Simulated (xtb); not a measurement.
The aim was a calculation of Cl$_{3}$Lu (SMILES [Cl][Lu]([Cl])[Cl]), singlet, at a GFN2-xTB geometry (such geometries of metal compounds can be far from the true shape) with GFN2-xTB in xtb.

Here is a job for xtb.
```
$ xtb mol.xyz --gfn 2 --chrg 0 --uhf 0 --json

# file mol.xyz
3

Lu    0.11745897    0.35785999    0.22337050
Cl    1.81101761   -0.79670120   -0.87104379
Cl   -0.88627084   -1.35131577    1.43586369
Cl   -1.41531070    0.65342525   -1.49772024
```

Output, abridged:

```
   ID    Z sym.   atoms
    1   71 Lu     1
    2   17 Cl     2, 3

           -------------------------------------------------
          |                Calculation Setup                |
           -------------------------------------------------

           -------------------------------------------------
          |                 G F N 2 - x T B                 |
           -------------------------------------------------

          ...................................................
          :                      SETUP                      :
          :.................................................:
          :  # basis functions                  30          :
          :  # atomic orbitals                  27          :
          :  # shells                            9          :
          :  # electrons                        17          :
          :  max. iterations                   250          :
          :  Hamiltonian                  GFN2-xTB          :
          :  restarted?                      false          :
          :  GBSA solvation                  false          :
          :  PC potential                    false          :
          :  electronic temp.          300.0000000     K    :
          :  accuracy                    1.0000000          :
          :  -> integral cutoff          0.2500000E+02      :
          :  -> integral neglect         0.1000000E-07      :
          :  -> SCF convergence          0.1000000E-05 Eh   :
          :  -> wf. convergence          0.1000000E-03 e    :
          :  Broyden damping             0.4000000          :
          :  net charge                          0          :
          :  unpaired electrons                  0          :
          ...................................................

 iter      E             dE          RMSdq      gap      omega  full diag
   1      7.7262081  0.772621E+01  0.630E+01    0.96       0.0  T
   2     -7.8661168 -0.155923E+02  0.327E+01    0.00       1.0  T
   3     -8.3803642 -0.514247E+00  0.248E+01    0.01       1.0  T
   4     -9.5709623 -0.119060E+01  0.189E+01    0.00       1.0  T
   5     -9.5583287  0.126336E-01  0.189E+01    0.01       1.0  T
   6     -9.5538197  0.450904E-02  0.186E+01    0.01       1.0  T
   7     -9.7730905 -0.219271E+00  0.125E+01    0.07       1.0  T
   8    -10.1054848 -0.332394E+00  0.818E+00    0.10       1.0  T
   9    -10.1053141  0.170770E-03  0.792E+00    0.11       1.0  T
[...]
         :: total energy             -10.153886599251 Eh    ::
[...]
        17                          0.0387274               1.0538
        18                          0.0389141               1.0589
        19                          0.0390350               1.0622
        20                          0.0396880               1.0800
       ...                                ...                  ...
        27                          0.4468730              12.1600
      -------------------------------------------------------------
                  HL-Gap            0.0515379 Eh            1.4024 eV
             Fermi-level           -0.3507620 Eh           -9.5447 eV

     #   Z          covCN         q      C6AA      α(0)
     1  71 Lu       1.455     0.636   239.291    33.026
     2  17 Cl       0.728    -0.318   109.067    15.974
     3  17 Cl       0.728    -0.318   109.067    15.974

 Mol. C6AA /au·bohr⁶  :       1295.085501
 Mol. C8AA /au·bohr⁸  :     116581.831222
 Mol. α(0) /au        :         64.974363

Wiberg/Mayer (AO) data.
largest (>0.10) Wiberg bond orders for each atom

 ---------------------------------------------------------------------------
     #   Z sym  total        # sym  WBO       # sym  WBO       # sym  WBO
 ---------------------------------------------------------------------------
     1  71 Lu   2.084 --     3 Cl   1.042     2 Cl   1.042
     2  17 Cl   1.169 --     1 Lu   1.042     3 Cl   0.127
     3  17 Cl   1.169 --     1 Lu   1.042     2 Cl   0.127
 ---------------------------------------------------------------------------

Topologies differ in total number of bonds
Writing topology from bond orders to xtbtopo.mol

molecular dipole:
                 x           y           z       tot (Debye)
 q only:       -0.414       1.721      -0.071
   full:       -0.188       0.779      -0.032       2.037
molecular quadrupole (traceless):
                xx          xy          yy          xz          yz          zz
 q only:       -1.788       0.561       1.333       4.943       2.395       0.455
  q+dip:       -1.528       0.128       0.930       5.290       1.822       0.597
   full:       -0.992       0.813      -0.916       6.904       2.349       1.908

           -------------------------------------------------
          | TOTAL ENERGY              -10.153886599251 Eh   |
          | GRADIENT NORM               0.009632351598 Eh/α |
          | HOMO-LUMO GAP               1.402416356600 eV   |
           -------------------------------------------------

normal termination of xtb
```

Q: Diagnose this run.

A: The first line of the XYZ file counts one atom too few. The run ends without an error, but with the wrong result: -10.15389 Eh against -14.81437 Eh for the correct input (4.66 Eh). Signs: gap 1.40 eV in place of 2.75 eV; gradient norm 0.010 Eh/bohr in place of 0.000 Eh/bohr. Mend: give the true count.
```diff
 # file mol.xyz
-3
+4
```
